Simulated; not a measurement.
Ionisation ladder of rhodium, from Rh to Rh21+. Each ion is in the ground configuration listed by NIST, and IE = E(next ion) - E(this ion). Method: scalar-relativistic Kohn-Sham, PBEsol, spin-polarised, spherical densities, finite nucleus; open shells are filled with parallel spins first (spin-orbit coupling, left out, can overturn this in heavy ions); Fermi nuclear charge, rms radius 4.4945 fm; computed with a radial shooting solver on a logarithmic mesh with Libxc functionals.

| species | configuration | E (hartree) | IE, Delta-SCF (eV) | -e(HOMO) (eV) | HOMO | <r> HOMO (bohr) | IE, NIST (eV) | kind | error (eV) |
|---|---|---|---|---|---|---|---|---|---|
| Rh | [Kr] 4d8 5s1 | -4781.68130 | 7.878 | 4.809 | 5s up | 3.21 | 7.459 | exp. | +0.420 |
| Rh+ | [Kr] 4d8 | -4781.39177 | 18.536 | 12.869 | 4d down | 1.56 | 18.080 | semi-emp. | +0.456 |
| Rh2+ | [Kr] 4d7 | -4780.71058 | 30.921 | 24.486 | 4d down | 1.45 | 31.060 | semi-emp. | -0.139 |
| Rh3+ | [Kr] 4d6 | -4779.57424 | 44.599 | 37.574 | 4d down | 1.38 | 42 | theory | +2.599 |
| Rh4+ | [Kr] 4d5 | -4777.93527 | 64.235 | 56.289 | 4d up | 1.30 | 63 | theory | +1.235 |
| Rh5+ | [Kr] 4d4 | -4775.57467 | 80.768 | 72.359 | 4d up | 1.25 | 80 | theory | +0.768 |
| Rh6+ | [Kr] 4d3 | -4772.60650 | 98.161 | 89.341 | 4d up | 1.21 | 97 | theory | +1.161 |
| Rh7+ | [Kr] 4d2 | -4768.99916 | 116.32 | 107.14 | 4d up | 1.17 | 115 | theory | +1.2 |
| Rh8+ | [Kr] 4d1 | -4764.72444 | 135.16 | 125.65 | 4d up | 1.13 | 135 | theory | +0.2 |
| Rh9+ | [Kr] | -4759.75746 | 208.86 | 198.04 | 4p | 0.980 | 207.51 | semi-emp. | +1.3 |
| Rh10+ | [Ar] 3d10 4s2 4p5 | -4752.08201 | 230.74 | 219.84 | 4p down | 0.964 | 228 | theory | +2.7 |
| Rh11+ | [Ar] 3d10 4s2 4p4 | -4743.60232 | 252.63 | 241.78 | 4p down | 0.949 | 252 | theory | +0.5 |
| Rh12+ | [Ar] 3d10 4s2 4p3 | -4734.31848 | 281.80 | 270.13 | 4p up | 0.932 | 277 | theory | +4.8 |
| Rh13+ | [Ar] 3d10 4s2 4p2 | -4723.96256 | 305.35 | 293.64 | 4p up | 0.918 | 306 | theory | -0.6 |
| Rh14+ | [Ar] 3d10 4s2 4p1 | -4712.74114 | 328.79 | 317.20 | 4p up | 0.905 | 331.6 | semi-emp. | -2.8 |
| Rh15+ | [Ar] 3d10 4s2 | -4700.65827 | 390.54 | 378.78 | 4s | 0.857 | 389.3 | theory | +1.2 |
| Rh16+ | [Ar] 3d10 4s1 | -4686.30604 | 418.32 | 406.37 | 4s up | 0.846 | 416.0 | semi-emp. | +2.4 |
| Rh17+ | [Ar] 3d10 | -4670.93300 | 740.48 | 711.73 | 3d | 0.360 | 739 | theory | +1.5 |
| Rh18+ | [Ar] 3d9 | -4643.72093 | 799.29 | 769.85 | 3d down | 0.354 | 794 | theory | +5.3 |
| Rh19+ | [Ar] 3d8 | -4614.34773 | 859.44 | 829.36 | 3d down | 0.348 | 857 | theory | +2.4 |
| Rh20+ | [Ar] 3d7 | -4582.76375 | 920.86 | 890.17 | 3d down | 0.343 | 921 | theory | -0.1 |
| Rh21+ | [Ar] 3d6 | -4548.92292 | 983.39 | 952.18 | 3d down | 0.338 | 984 | theory | -0.6 |

Reference values: NIST Atomic Spectra Database (exp. = measured, semi-emp. = semi-empirical, theory = theoretical value adopted there). The ionisation energy per charge of the ion left behind rises most, in proportion, at Rh17+ ([Ar] 3d10), from 24.607 to 41.138 eV. Against the entries that are not theoretical the mean signed error is +1.3 % and the largest +5.6 %. Open shells are spherical and high-spin; term and fine-structure splittings are not resolved.

Cost: 23 timed runs behind this took 0.12 to 0.2 s of wall time each (median 0.17 s), on one thread (processor not recorded).
